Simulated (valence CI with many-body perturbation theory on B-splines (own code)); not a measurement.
## Which ion has this spectrum?

A relativistic CI+MBPT calculation for an atom or ion with 32 electrons gives these levels (Ry):

```
J  Parity       E     g
0    even   0.000      
1    even  37.960  1.49
2    even  38.426  1.16
2     odd  50.880  1.51
1     odd  52.489  1.11
2     odd  56.467  0.75
1     odd  58.707  0.84
2     odd  65.113  1.28
3     odd  65.253  1.10
1    even  69.531  0.47
2    even  70.006  1.11
2    even  76.763  1.32
0    even  77.812      
3    even  77.872  1.33
```

The energies are calculated, and their last digits are not significant.

Task: Which is it?
A. Lr71+
B. Rf72+
C. No70+
D. Md69+

Result: D. Md69+, ground level (4s^2 4p1/2^2) J=0.

Time and hardware: the run behind this took 2.5 min on one thread of Intel Xeon 6975P-C (Granite Rapids). The host was shared with other jobs, which can slow a run.
